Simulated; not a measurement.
Frontier orbitals of `BNC(C)C`.

```xyz
15

B     0.7826   -1.7826   -1.2051
N    -0.0627   -1.0062   -0.4346
C     0.1793    0.3377    0.0604
C    -0.8515    1.3098   -0.4921
C     0.2050    0.3572    1.5809
H     1.8482   -1.3369   -1.5262
H     0.4272   -2.8793   -1.5287
H    -0.9622   -1.3754   -0.1591
H     1.1678    0.6211   -0.3130
H    -0.6531    2.3268   -0.1463
H    -0.8424    1.3058   -1.5834
H    -1.8580    1.0360   -0.1591
H     0.9663   -0.3243    1.9642
H     0.4173    1.3616    1.9544
H    -0.7636    0.0489    1.9876
```

The species carries charge 0 and has multiplicity 1. All single points use the PBE0-D4/def2-TZVP geometry. It is one conformer, not always the lowest. Basis def2-TZVPP.

Orbital energies of one run (eV). Highest occupied ones, from the top: -7.99, -8.97, -9.80, -10.26, -10.59, -11.28, -11.69, -12.33, -12.78, -13.59, -15.53, -17.24, -20.04, -22.06. Empty: 0.50, 1.46, 2.28, 2.89, 3.09, 3.24.

Problem. Which functional gave them?
A. LC-ωPBE
B. r2SCAN0
C. ωB97X-V
D. revPBE

Solution. B. HOMO energies: r2SCAN0 -7.99, revPBE -6.50, LC-ωPBE -10.61, ωB97X-V -10.24 eV.

LC-ωPBE has ω = 0.4 bohr⁻¹.

Wall-clock times of runs on this molecule (15 atoms): LC-wPBE/def2-TZVPP single point, 2.5 s; PBE0-D4/def2-TZVPP single point, 2.7 s; wB97X-V/def2-TZVPP single point, 7.5 s; PBE0-D4/def2-TZVP relaxation, 14 s; PBE0-D4/def2-TZVP vibrational analysis, 2.9 min. They ran on 4 threads of Arm Neoverse V2. The hosts were shared, and the program was a development build.
